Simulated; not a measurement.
Consider the ligand exchange at a B–C bond: `BC=C1CC1` + `CCN[SiH3]` → `BN([SiH3])CC` + `C=C1CC1`.

Isolated molecules relaxed with PBE0-D4/def2-TZVP; ΔE leaves out vibrations. CCSD(T)/CBS adds triple-zeta CCSD(T) − MP2 to the extrapolated MP2 energy (def2 sets, frozen cores). DFT in def2-TZVPP. One conformer a species, not always the lowest.

| level | ΔE (kJ/mol) | difference from CCSD(T)/CBS |
| --- | --- | --- |
| PBE-D4 | -109.8 | 5.0 |
| B2PLYP | -109.9 | 4.9 |
| PBE0 | -105.8 | 9.0 |
| HF/def2-TZVPP | -98.5 | 16.3 |
| SCS-MP2/def2-TZVPP | -114.7 | 0.1 |
| CCSD(T)/def2-TZVPP | -116.9 | -2.1 |
| HF/def2-QZVPP | -98.4 | 16.4 |
| MP2/def2-QZVPP | -115.1 | -0.3 |
| SCS-MP2/def2-QZVPP | -113.4 | 1.4 |
| CCSD/CBS(def2) | -112.6 | 2.2 |
| CCSD(T)/CBS | -114.8 | 0 |

Largest T1 diagnostic among the species: 0.012.

The D4 term adds −5.5 kJ/mol with B3LYP and −2.9 kJ/mol with PBE0; it sums over pairs of atoms, weighted by their polarisabilities, and B3LYP, whose exchange is more repulsive, gets the larger term. In def2-TZVPP, CCSD(T) changes the Hartree–Fock value by −18.4 kJ/mol (the triples alone add −2.2 kJ/mol) and MP2 changes it by −17.9 kJ/mol.

B3LYP here is the variant with VWN-RPA as its local correlation; programs differ in this.

CCSD(T)/CBS has its own doubt, a few kJ/mol and more with outer-core shells, so smaller differences from it don't rank the levels.

Wall times of runs on species here (10 to 15 atoms): PBE-D4/def2-TZVPP single point (4 runs), 1.4 to 9.5 s each; MP2/def2-QZVPP single point (4 runs), 12 to 62 s each; PBE0-D4/def2-TZVP relaxation (4 runs), 10 s to 1.7 min each; PBE0-D4/def2-TZVP vibrational analysis (3 runs), 63 s to 7.2 min each. They ran on 4 threads of various AMD EPYC and Arm Neoverse processors. The hosts were shared, and the program was a development build.
